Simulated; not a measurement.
Results of a calculation; reference values are marked as such.
All-electron atom: neutral oganesson in [Rn] 5f14 6d10 7s2 7p6 (a chosen configuration; the ground configuration is not known). Code: a radial shooting solver on a logarithmic mesh with Libxc functionals. Model: scalar-relativistic Kohn-Sham, BLYP, spin-unpolarised, spherical densities, finite nucleus; Fermi nuclear charge, rms radius 6.14 fm (estimated from 0.836 A^(1/3) + 0.57 fm).

Unscreened Slater integrals over Kohn-Sham orbitals (cm^-1).

| integral | value |
|---|---|
| F0(7p,7p) | 73246 |
| F2(7p,7p) | 39528 |
| F0(7p,7s) | 85275 |
| G1(7p,7s) | 39652 |
| F0(7p,6d) | 90100 |
| F2(7p,6d) | 30563 |
| G1(7p,6d) | 11601 |
| G3(7p,6d) | 9792.7 |
| F0(7p,6p) | 92681 |
| F2(7p,6p) | 23127 |
| G0(7p,6p) | 3386.3 |
| G2(7p,6p) | 4785.3 |
| F0(7s,7s) | 110300 |
| F0(7s,6d) | 124310 |
| G2(7s,6d) | 40690 |
| F0(7s,6p) | 131620 |
| G1(7s,6p) | 17573 |
| F0(6d,6d) | 152060 |
| F2(6d,6d) | 82177 |
| F4(6d,6d) | 56003 |
| F0(6d,6p) | 169340 |
| F2(6d,6p) | 86601 |
| G1(6d,6p) | 99578 |
| G3(6d,6p) | 63436 |
| F0(6p,6p) | 197070 |
| F2(6p,6p) | 108250 |

The run behind this needed 0.19 s of wall time on one thread (processor not recorded).
